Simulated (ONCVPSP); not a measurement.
# PBE ONCV dataset for copper, fully relativistic all-electron reference.

Input for ONCVPSP 4.0.1:

```
# ATOM AND REFERENCE CONFIGURATION
# atsym  z   nc   nv     iexc    psfile
  Cu 29.00    3    4        4      upf
#
#   n    l    f
    1    0    2.00
    2    0    2.00
    2    1    6.00
    3    0    2.00
    3    1    6.00
    3    2   10.00
    4    1    1.00
#
# PSEUDOPOTENTIAL AND OPTIMIZATION
# lmax
    2
#
#   l,   rc,      ep,       ncon, nbas, qcut
    0    0.70    0.00    4    8   11.70
    1    1.10    0.00    4    7    9.70
    2    1.60    0.00    4    8   10.80
#
# LOCAL POTENTIAL
# lloc, lpopt,  rc(5),   dvloc0
    4    5    0.50    0.00
#
# VANDERBILT-KLEINMAN-BYLANDER PROJECTORs
# l, nproj, debl
    0    2    1.90
    1    2    2.30
    2    1    2.00
#
# MODEL CORE CHARGE
# icmod, fcfact, rcfact
    3    3.25    1.70
#
# LOG DERIVATIVE ANALYSIS
# epsh1, epsh2, depsh
   -6.00    5.00    0.04
#
# OUTPUT GRID
# rlmax, drl
    6.00    0.01
#
# TEST CONFIGURATIONS
# ncnf
    4
# nvcnf
#   n    l    f
    5
    3    0    2.00
    3    1    6.00
    3    2   10.00
    4    1    0.00
    4    0    1.00
#
    4
    3    0    2.00
    3    1    6.00
    3    2   10.00
    4    1    0.00
#
    4
    3    0    2.00
    3    1    6.00
    3    2    9.00
    4    1    0.00
#
    5
    3    0    2.00
    3    1    6.00
    3    2    9.00
    4    1    0.00
    4    0    1.00
#
```

Command:

```bash
oncvpspr.x < Cu.dat > Cu.out
```

Resulting log (shortened: citation, most of the input echo, consistency checks and plot data are left out):

```
ONCVPSP  (Optimized Norm-Conservinng Vanderbilt PSeudopotential)
relativistic version 4.0.1

#   n    l    f        energy (Ha)
    1    0    2.00    -3.2526975D+02
    2    0    2.00    -3.9104200D+01
    2    1    6.00    -3.3510899D+01    -3.4264175D+01
    3    0    2.00    -4.2922823D+00
    3    1    6.00    -2.6983101D+00    -2.7929604D+00
    3    2   10.00    -2.5889963D-01    -2.6888846D-01
    4    1    1.00    -6.2440965D-02    -6.4225347D-02

Reference configufation results
  iterations    35
  all-electron total energy (Ha)   -1.65474968D+03

Begin loop to  construct optimized pseudo wave functions
and semi-local pseudopoentials for all angular momenta

WARNING wellstate: negative energy specified for n= 4 l=  0
WARNING scattering state with energy  0.25000000
WARNING will be used for the first projector

   Wellstate for l =  0  n =  5 kap= -1
     eigenvalue =   0.2500
     asymptotic potential =   0.7500
     half-point radius =  7.1323

Calculating optimized projector #   1

 for l=   0

    Fraction of norm inside rc  0.526678
    Optimizing pswf for qcut=  11.72 a_B^-1,  ecut=  68.69 Ha
    Residual kinetic energy error=  2.31D-03 Ha

    Energy error per electron        Cutoff
         Ha          eV             Ha
         0.01000     0.27211       58.16
         0.00100     0.02721      104.30
         0.00010     0.00272      323.21
         0.00001     0.00027      378.79

Calculating optimized projector #   2

 for l=   0

    Fraction of norm inside rc  0.011749
    Optimizing pswf for qcut=  11.72 a_B^-1,  ecut=  68.69 Ha
    Residual kinetic energy error=  1.10D-04 Ha

    Energy error per electron        Cutoff
         Ha          eV             Ha
         0.01000     0.27211       33.15
         0.00100     0.02721       53.57
         0.00010     0.00272       69.95
         0.00001     0.00027      271.79

Calculating optimized projector #   1

 for l=   1

    Fraction of norm inside rc  0.871707
    Optimizing pswf for qcut=   9.72 a_B^-1,  ecut=  47.20 Ha
    Residual kinetic energy error=  1.75D-04 Ha

    Energy error per electron        Cutoff
         Ha          eV             Ha
         0.01000     0.27211       33.65
         0.00100     0.02721       41.53
         0.00010     0.00272       53.81
         0.00001     0.00027      115.01

Calculating optimized projector #   2

 for l=   1

    Fraction of norm inside rc  0.009272
    Optimizing pswf for qcut=   9.72 a_B^-1,  ecut=  47.20 Ha
    Residual kinetic energy error=  5.57D-06 Ha

    Energy error per electron        Cutoff
         Ha          eV             Ha
         0.01000     0.27211       17.94
         0.00100     0.02721       28.91
         0.00010     0.00272       38.02
         0.00001     0.00027       45.44

Calculating optimized projector #   1

 for l=   1

    Fraction of norm inside rc  0.879575
    Optimizing pswf for qcut=   9.72 a_B^-1,  ecut=  47.20 Ha
    Residual kinetic energy error=  2.20D-04 Ha

    Energy error per electron        Cutoff
         Ha          eV             Ha
         0.01000     0.27211       34.26
         0.00100     0.02721       42.13
         0.00010     0.00272       62.44
         0.00001     0.00027      117.88

Calculating optimized projector #   2

 for l=   1

    Fraction of norm inside rc  0.009433
    Optimizing pswf for qcut=   9.72 a_B^-1,  ecut=  47.20 Ha
    Residual kinetic energy error=  7.45D-06 Ha

    Energy error per electron        Cutoff
         Ha          eV             Ha
         0.01000     0.27211       18.57
         0.00100     0.02721       29.67
         0.00010     0.00272       38.83
         0.00001     0.00027       46.33

Calculating optimized projector #   1

 for l=   2

    Fraction of norm inside rc  0.848588
    Optimizing pswf for qcut=  10.81 a_B^-1,  ecut=  58.37 Ha
    Residual kinetic energy error=  3.16D-06 Ha

    Energy error per electron        Cutoff
         Ha          eV             Ha
         0.01000     0.27211       36.91
         0.00100     0.02721       43.41
         0.00010     0.00272       48.90
         0.00001     0.00027       53.88

Calculating optimized projector #   1

 for l=   2

    Fraction of norm inside rc  0.853270
    Optimizing pswf for qcut=  10.81 a_B^-1,  ecut=  58.37 Ha
    Residual kinetic energy error=  2.55D-06 Ha

    Energy error per electron        Cutoff
         Ha          eV             Ha
         0.01000     0.27211       36.96
         0.00100     0.02721       43.45
         0.00010     0.00272       48.90
         0.00001     0.00027       53.68

Construct Vanderbilt / Kleinmman-Bylander projectors

B matrix Hermiticity error, ll=  0  kap= -1
   1   2   -4.1515D-04

  Orthonormal projector coefficients  4.2626E+01  5.2495E+00

B matrix Hermiticity error, ll=  1  kap= -2
   1   2    1.5219D-04

  Orthonormal projector coefficients  2.0584E+01  2.4058E+00

B matrix Hermiticity error, ll=  1  kap=  1
   1   2    1.6156D-04

  Orthonormal projector coefficients  2.1058E+01  2.7337E+00

 Orthonormal scalar projector coefficients, l =  1
  2.0735E+01  2.5174E+00  4.2152E-03  1.0990E-04

 Orthonormal spin-orbit projector coefficients, l =  1
 -7.9259E-01  2.0967E-01  5.8510E-02 -9.9481E-03

 Orthonormal scalar projector coefficients, l =  2
 -1.0184E+01 -6.5450E-05

 Orthonormal spin-orbit projector coefficients, l =  2
 -3.9592E-02  1.1223E-02

Model core correction analysis
  based on d2Exc/dn_idn_j

d2excae - all-electron derivatives

   -3.230982D-02   -2.988321D-02   -2.081527D-02   -3.930744D-04
   -2.988327D-02   -2.882210D-02   -2.059982D-02   -4.587657D-04
   -2.081539D-02   -2.059989D-02   -1.902169D-02   -2.234113D-03
   -3.930705D-04   -4.587430D-04   -2.233485D-03   -2.423853D-02

d2excps - pseudofunction derivatives with no core correction

   -4.562061D-02   -4.305045D-02   -2.780138D-02   -6.355694D-04
   -4.305052D-02   -4.141956D-02   -2.716013D-02   -7.301074D-04
   -2.780167D-02   -2.716027D-02   -2.578512D-02   -2.982566D-03
   -6.355575D-04   -7.300246D-04   -2.980060D-03   -3.302147D-02

rms 2nd derivative error    7.868379E-03

rmatch, rhocmatch    0.3715   54.4766

Teter function model core charge with specified parameters

d2excps - pseudofunction derivatives with core correction

   -4.013014D-02   -3.742490D-02   -2.624788D-02   -5.279246D-04
   -3.742506D-02   -3.541966D-02   -2.570195D-02   -6.128295D-04
   -2.624804D-02   -2.570198D-02   -2.543059D-02   -2.953063D-03
   -5.279052D-04   -6.127349D-04   -2.950557D-03   -3.301919D-02

rms 2nd derivative error    5.296343E-03

Pseudoatom total energy -188.923630

Diagnostic tests using Vanderbilt-Kleinman-Bylander pseudopotentials
  relativistic with J = L +/- 1/2 projectors

   l  kap   rcore       rmatch      e in        delta e    norm test   slope test

   0  -1   0.7004704   0.7217382  -4.2922823  -0.0001756   1.0002422   1.0003466
   0  -1   0.7004704   0.7217382   0.2500000   0.0000002   1.0006914   1.0006914

   1  -2   1.1036626   1.1371722  -2.6983101  -0.0000028   1.0001909   1.0002195
   1   1   1.1036626   1.1371722  -2.7929604   0.0000131   1.0002016   1.0002071
   1  -2   1.1036626   1.1371722  -0.0624410   0.0000022   1.0000923   1.0000663
   1   1   1.1036626   1.1371722  -0.0642253   0.0000060   1.0001608   1.0001341

   2  -3   1.6088262   1.6576736  -0.2588996  -0.0000029   0.9999945   1.0000135
   2   2   1.6088262   1.6576736  -0.2688885   0.0000006   1.0000022   0.9999938

Diagnostic tests using Vanderbilt-Kleinman-Bylander pseudopotentials
  relativistic with scalar and spin-orbit non-local projectors

   l  kap   rcore       rmatch      e in        delta e    norm test   slope test

   0  -1   0.7004704   0.7217382  -4.2922823  -0.0001756   1.0002422   1.0003466
   0  -1   0.7004704   0.7217382   0.2500000   0.0000002   1.0006914   1.0006914

   1  -2   1.1036626   1.1371722  -2.6983101  -0.0009450   1.0003053   1.0000681
   1   1   1.1036626   1.1371722  -2.7929604  -0.0009328   1.0003142   1.0000653
   1  -2   1.1036626   1.1371722  -0.0624410  -0.0000066   0.9994946   0.9999639
   1   1   1.1036626   1.1371722  -0.0642253  -0.0000025   0.9996516   1.0000422

   2  -3   1.6088262   1.6576736  -0.2588996   0.0000155   0.9999801   1.0000274
   2   2   1.6088262   1.6576736  -0.2688885   0.0000192   0.9999875   1.0000070

Ghost test for J = L + 1/2

 Testing for bound ghosts
   n   l    E NL Schr. Eq   E Basis Diag.   E Cutoff

   1   0       -4.292458       -4.285663    532.63

   2   1       -2.698313       -2.698219    183.33
   3   1       -0.062439        0.437458    183.33

   3   2       -0.258902       -0.257458     99.89

 Testing for highly-localized positive-energy ghosts
       l    <radius>/rc     E Basis Diag.   E Cutoff

       0        0.983629       19.356988    532.63  WARNING - GHOST(+)

Ghost test for J = L - 1/2

 Testing for bound ghosts
   n   l    E NL Schr. Eq   E Basis Diag.   E Cutoff

   1   0       -4.292458       -4.285663    532.63

   2   1       -2.792947       -2.792869    183.33
   3   1       -0.064219        0.422687    183.33

   3   2       -0.268888       -0.267555     99.89

 Testing for highly-localized positive-energy ghosts
       l    <radius>/rc     E Basis Diag.   E Cutoff

       0        0.983629       19.356988    532.63  WARNING - GHOST(+)

Test configuration 0

   n   l kap    f        eae           eps        diff
   1   0  -1  2.0000 -325.26975187
   2   0  -1  2.0000  -39.10419983
   2   1  -2  4.0000  -33.51089939
   2   1   1  2.0000  -34.26417523
   3   0  -1  2.0000   -4.29228231   -4.29245792   -1.76E-04
   3   1  -2  4.0000   -2.69831007   -2.69831285   -2.78E-06
   3   1   1  2.0000   -2.79296037   -2.79294730    1.31E-05
   3   2  -3  6.0000   -0.25889963   -0.25890249   -2.86E-06
   3   2   2  4.0000   -0.26888846   -0.26888790    5.56E-07
   4   1  -2  0.6667   -0.06244097   -0.06243880    2.16E-06
   4   1   1  0.3333   -0.06422535   -0.06421936    5.99E-06

    Total energies and differences
      AE_ref= -1.65474968E+03  AE_tst= -1.65474968E+03  dif=  0.00E+00
      PS_ref= -1.88923630E+02  PS_tst= -1.88923630E+02  dif=  1.80E-11
      PSP excitation error= -1.80E-11

Test configuration 1

   n   l kap    f        eae           eps        diff
   1   0  -1  2.0000 -325.19160415
   2   0  -1  2.0000  -39.03178581
   2   1  -2  4.0000  -33.43807701
   2   1   1  2.0000  -34.19129961
   3   0  -1  2.0000   -4.21414598   -4.21495841   -8.12E-04
   3   1  -2  4.0000   -2.61949127   -2.62019781   -7.07E-04
   3   1   1  2.0000   -2.71432327   -2.71496301   -6.40E-04
   3   2  -3  6.0000   -0.18126036   -0.18101886    2.41E-04
   3   2   2  4.0000   -0.19118204   -0.19091396    2.68E-04
   4   1  -2  0.0000   -0.02520195   -0.23959174   -2.14E-01
   4   1   1  0.0000   -0.02648038   -0.24290680   -2.16E-01
   4   0  -1  1.0000   -0.16941213   -0.16964138   -2.29E-04

    Total energies and differences
      AE_ref= -1.65474968E+03  AE_tst= -1.65490175E+03  dif= -1.52E-01
      PS_ref= -1.88923630E+02  PS_tst= -1.89075731E+02  dif= -1.52E-01
      PSP excitation error=  2.98E-05

Test configuration 2

   n   l kap    f        eae           eps        diff
   1   0  -1  2.0000 -325.50908220
   2   0  -1  2.0000  -39.33946007
   2   1  -2  4.0000  -33.74655174
   2   1   1  2.0000  -34.49987238
   3   0  -1  2.0000   -4.53081605   -4.53061371    2.02E-04
   3   1  -2  4.0000   -2.93744643   -2.93702194    4.24E-04
   3   1   1  2.0000   -3.03195818   -3.03155060    4.08E-04
   3   2  -3  6.0000   -0.49794900   -0.49805412   -1.05E-04
   3   2   2  4.0000   -0.50798003   -0.50809539   -1.15E-04
   4   1  -2  0.0000   -0.23959174   -0.23959174    0.00E+00
   4   1   1  0.0000   -0.24290680   -0.24290680    0.00E+00

    Total energies and differences
      AE_ref= -1.65474968E+03  AE_tst= -1.65460222E+03  dif=  1.47E-01
      PS_ref= -1.88923630E+02  PS_tst= -1.88776229E+02  dif=  1.47E-01
      PSP excitation error=  6.29E-05

Test configuration 3

   n   l kap    f        eae           eps        diff
   1   0  -1  2.0000 -326.13458332
   2   0  -1  2.0000  -39.97739873
   2   1  -2  4.0000  -34.38313064
   2   1   1  2.0000  -35.13629560
   3   0  -1  2.0000   -5.15414111   -5.15799003   -3.85E-03
   3   1  -2  4.0000   -3.55529871   -3.55897010   -3.67E-03
   3   1   1  2.0000   -3.65091150   -3.65453551   -3.62E-03
   3   2  -3  5.4000   -1.08433512   -1.08454561   -2.10E-04
   3   2   2  3.6000   -1.09536238   -1.09553764   -1.75E-04
   4   1  -2  0.0000   -0.56195515   -0.56195515    0.00E+00
   4   1   1  0.0000   -0.56816425   -0.56816425    0.00E+00

    Total energies and differences
      AE_ref= -1.65474968E+03  AE_tst= -1.65381824E+03  dif=  9.31E-01
      PS_ref= -1.88923630E+02  PS_tst= -1.87991827E+02  dif=  9.32E-01
      PSP excitation error= -3.59E-04

Test configuration 4

   n   l kap    f        eae           eps        diff
   1   0  -1  2.0000 -325.72946972
   2   0  -1  2.0000  -39.58373761
   2   1  -2  4.0000  -33.98857166
   2   1   1  2.0000  -34.74162284
   3   0  -1  2.0000   -4.75369438   -4.75673952   -3.05E-03
   3   1  -2  4.0000   -3.15446816   -3.15749484   -3.03E-03
   3   1   1  2.0000   -3.25023470   -3.25311268   -2.88E-03
   3   2  -3  5.4000   -0.68859334   -0.68727597    1.32E-03
   3   2   2  3.6000   -0.69948176   -0.69809138    1.39E-03
   4   1  -2  0.0000   -0.28107313   -0.56195515   -2.81E-01
   4   1   1  0.0000   -0.28518164   -0.56816425   -2.83E-01
   4   0  -1  1.0000   -0.49957030   -0.50054339   -9.73E-04

    Total energies and differences
      AE_ref= -1.65474968E+03  AE_tst= -1.65447614E+03  dif=  2.74E-01
      PS_ref= -1.88923630E+02  PS_tst= -1.88650750E+02  dif=  2.73E-01
      PSP excitation error=  6.58E-04
```

The run took about 6.4 s on one core of a shared server CPU.
